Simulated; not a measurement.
Results of a calculation; reference values are marked as such.
All-electron atom: Rn3+ in [Hg] 6p2 6d1 (not the ground configuration). Code: a radial shooting solver on a logarithmic mesh with Libxc functionals. Model: scalar-relativistic Kohn-Sham, PBEsol, spin-polarised, spherical densities, finite nucleus; open shells are filled with parallel spins first (spin-orbit coupling, left out, can overturn this in heavy ions); Fermi nuclear charge, rms radius 5.6915 fm.

X-ray form factor f0, the Fourier transform of the density (f0(0) = 83):

sin(theta)/lambda (1/angstrom)  f0 (electrons)
0.05                                    82.057
0.1                                     79.523
0.15                                    76.041
0.2                                     72.192
0.25                                    68.320
0.3                                     64.581
0.4                                     57.703
0.5                                     51.698
0.6                                     46.558
0.8                                     38.472
1                                       32.345
1.25                                    26.277
1.5                                     21.624
2                                       16.057

Timing: the calculation behind this took 0.4 s of wall time on one thread (processor not recorded).
